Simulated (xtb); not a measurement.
C5H5, charge +1, singlet, from a rough starting geometry (a state made from the parent by changing its charge); GFN2-xTB (xtb).

xtb was given this input:
```
$ xtb mol.xyz --gfn 2 --chrg 1 --opt vtight --json

# file mol.xyz
10

C      0.64422309     0.94385427    -0.36602614
C     -0.52453221     1.32403484    -0.12198321
C     -0.83264633    -0.15842222     0.27905011
C      0.43194552    -0.98550067     0.15844853
C      1.48261958    -0.20219902    -0.31164663
H     -1.19907037     2.10584844    -0.18704794
H     -1.21701993    -0.16009301     1.31462238
H     -1.62217319    -0.54584359    -0.39525859
H      0.46326602    -2.03628246     0.39645014
H      2.45451068    -0.41889438    -0.61912460
```

Q: What does xtb print? Leave out banner, timings and long lists.

A: 
```
   ID    Z sym.   atoms
    1    6 C      1-5
    2    1 H      6-10

           -------------------------------------------------
          |                Calculation Setup                |
           -------------------------------------------------

           -------------------------------------------------
          |                 G F N 2 - x T B                 |
           -------------------------------------------------

          ...................................................
          :                      SETUP                      :
          :.................................................:
          :  # basis functions                  25          :
          :  # atomic orbitals                  25          :
          :  # shells                           15          :
          :  # electrons                        24          :
          :  max. iterations                   250          :
          :  Hamiltonian                  GFN2-xTB          :
          :  restarted?                      false          :
          :  GBSA solvation                  false          :
          :  PC potential                    false          :
          :  electronic temp.          300.0000000     K    :
          :  accuracy                    1.0000000          :
          :  -> integral cutoff          0.2500000E+02      :
          :  -> integral neglect         0.1000000E-07      :
          :  -> SCF convergence          0.1000000E-05 Eh   :
          :  -> wf. convergence          0.1000000E-03 e    :
          :  Broyden damping             0.4000000          :
          :  net charge                          1          :
          :  unpaired electrons                  0          :
          ...................................................

 iter      E             dE          RMSdq      gap      omega  full diag
   1    -12.8874553 -0.128875E+02  0.590E+00    3.42       0.0  T
   2    -12.9008763 -0.134210E-01  0.340E+00    2.53       1.0  T
   3    -12.8702771  0.305992E-01  0.207E+00    3.44       1.0  T
   4    -12.9062324 -0.359553E-01  0.429E-01    2.81       1.0  T
   5    -12.9082225 -0.199015E-02  0.110E-01    2.80       1.0  T
   6    -12.9082652 -0.426829E-04  0.503E-02    2.81       1.0  T
   7    -12.9082665 -0.132153E-05  0.352E-02    2.82       1.0  T
   8    -12.9082741 -0.755830E-05  0.921E-03    2.81       3.4  T
   9    -12.9082750 -0.869117E-06  0.214E-03    2.81      14.8  T
[...]
         :: total energy             -12.643500537894 Eh    ::
 * total energy  :   -12.6435005 Eh     change       -0.1651053E-09 Eh
 * total energy  :   -12.6485760 Eh     change       -0.5075479E-02 Eh
 * total energy  :   -12.6490395 Eh     change       -0.4634928E-03 Eh
 * total energy  :   -12.6491505 Eh     change       -0.1109581E-03 Eh
 * total energy  :   -12.6492402 Eh     change       -0.8973114E-04 Eh
 * total energy  :   -12.6492690 Eh     change       -0.2879817E-04 Eh
 * total energy  :   -12.6492826 Eh     change       -0.1361952E-04 Eh
 * total energy  :   -12.6492904 Eh     change       -0.7751336E-05 Eh
 * total energy  :   -12.6492920 Eh     change       -0.1671069E-05 Eh
 * total energy  :   -12.6492922 Eh     change       -0.2021944E-06 Eh
 * total energy  :   -12.6492923 Eh     change       -0.2390139E-07 Eh
   *** GEOMETRY OPTIMIZATION CONVERGED AFTER 11 ITERATIONS ***
         :: total energy             -12.649292264934 Eh    ::
[...]
     8   1 H        0.924     0.174     1.240     1.741
     9   1 H        0.926     0.151     1.382     1.838
    10   1 H        0.927     0.161     1.318     1.795

 Mol. C6AA /au·bohr⁶  :        942.201108
 Mol. C8AA /au·bohr⁸  :      23822.625367
 Mol. α(0) /au        :         48.603453

Wiberg/Mayer (AO) data.
largest (>0.10) Wiberg bond orders for each atom

 ---------------------------------------------------------------------------
     #   Z sym  total        # sym  WBO       # sym  WBO       # sym  WBO
 ---------------------------------------------------------------------------
     1   6 C    3.642 --     2 C    1.927     5 C    1.217     3 C    0.275
                             4 C    0.128
     2   6 C    3.948 --     1 C    1.927     6 H    0.936     3 C    0.827
                             4 C    0.173
     3   6 C    3.934 --     4 C    0.997     7 H    0.897     8 H    0.897
                             2 C    0.827     1 C    0.275
     4   6 C    3.956 --     5 C    1.686     3 C    0.997     9 H    0.931
                             2 C    0.173     1 C    0.128
     5   6 C    3.951 --     4 C    1.686     1 C    1.217    10 H    0.941
     6   1 H    0.968 --     2 C    0.936
     7   1 H    0.970 --     3 C    0.897
     8   1 H    0.970 --     3 C    0.897
     9   1 H    0.977 --     4 C    0.931
    10   1 H    0.974 --     5 C    0.941
 ---------------------------------------------------------------------------

Topologies differ in total number of bonds
Writing topology from bond orders to xtbtopo.mol

molecular dipole:
                 x           y           z       tot (Debye)
 q only:       -0.159       0.087       0.048
   full:       -0.130       0.289      -0.008       0.807
molecular quadrupole (traceless):
                xx          xy          yy          xz          yz          zz
 q only:        3.586      -2.583       1.583      -1.962      -1.098      -5.169
  q+dip:        5.056      -3.197       1.603      -2.680      -1.344      -6.659
   full:        3.732      -2.066       1.628      -2.206      -1.312      -5.360

optimized geometry written to: xtbopt.xyz

           -------------------------------------------------
          | TOTAL ENERGY              -12.649292264934 Eh   |
          | GRADIENT NORM               0.000090437236 Eh/α |
          | HOMO-LUMO GAP               2.517988732928 eV   |
           -------------------------------------------------
```
